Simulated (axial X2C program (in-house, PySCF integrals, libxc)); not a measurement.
# Spin–orbit effects down a group: molecules with Ge (ions), HF

Computed with an in-house relativistic program for diatomic molecules, spin-free (one-electron X2C) or two-component (2c: spin–orbit coupling with atomic mean-field Coulomb and Gaunt terms, which also bring small scalar terms), in Dyall basis sets with cores contracted in-house; open shells are unrestricted.

Basis sets: At dyall-acv3z, Br dyall-acv3z, Cl dyall-av3z, F dyall-av3z, Ge dyall-acv3z, I dyall-acv3z.

```tsv
molecule	spin-free state	Re (Å)	ωe (cm⁻¹)	De (eV)	2c state	Re 2c (Å)	ωe 2c (cm⁻¹)	De 2c (eV)
GeF⁻	M_S = 1, Λ = 0	1.819	532.0	2.82	Ω = 1	1.819	531.6	n/a
GeCl⁻	M_S = 1, Λ = 0	2.413	245.3	1.36	Ω = 1	2.414	244.9	n/a
GeBr⁻	M_S = 1, Λ = 0	2.606	169.6	1.13	Ω = 1	2.607	169.0	n/a
GeI⁻	M_S = 1, Λ = 0	2.868	130.9	0.90	Ω = 1	2.871	130.2	n/a
GeAt⁻	M_S = 1, Λ = 0	2.967	115.6	0.85	Ω = 1	2.989	112.9	n/a
```

Task: Work out the shifts from the spin-free to the two-component result.

Result: 

```
molecule  2c state  ΔRe (Å)  Δωe (cm⁻¹)  ΔDe (eV)
    GeF⁻     Ω = 1    0.000        -0.4       n/a
   GeCl⁻     Ω = 1    0.001        -0.4       n/a
   GeBr⁻     Ω = 1    0.001        -0.6       n/a
    GeI⁻     Ω = 1    0.003        -0.7       n/a
   GeAt⁻     Ω = 1    0.022        -2.7       n/a
```

Shifts of one unit in the last digit are rounding.

Fragments in 2c: Ge + F-, Ge + Cl-, Br- + Ge, I- + Ge, At- + Ge. Each entry is the lowest single determinant of a limited PBE0 search at one distance. De goes to single-determinant-based atoms at the same level (for ions the charge split of lowest energy) and is withheld (n/a) where an atom does not fit its ground term or J level. Main or longest-lived isotopes. One determinant is a doubtful description, or other states lie close, for GeF⁻, GeCl⁻, GeBr⁻, GeI⁻, GeAt⁻; these need not be ground states, and all values refer to the states named. Some open-shell Ω = 0 determinants are out of reach, so the Ω given for GeF⁻, GeCl⁻, GeBr⁻, GeI⁻, GeAt⁻ need not be the lowest component. With several unpaired electrons the Ω given is that of one determinant, not necessarily of the lowest component.

Cost: 10 timed runs behind this (inputs of 2 atoms) took 2.1 to 18 s of wall time each (median 6 s), on one thread of various Arm Neoverse and Intel Xeon processors. The hosts were shared with other jobs, which can slow a run.
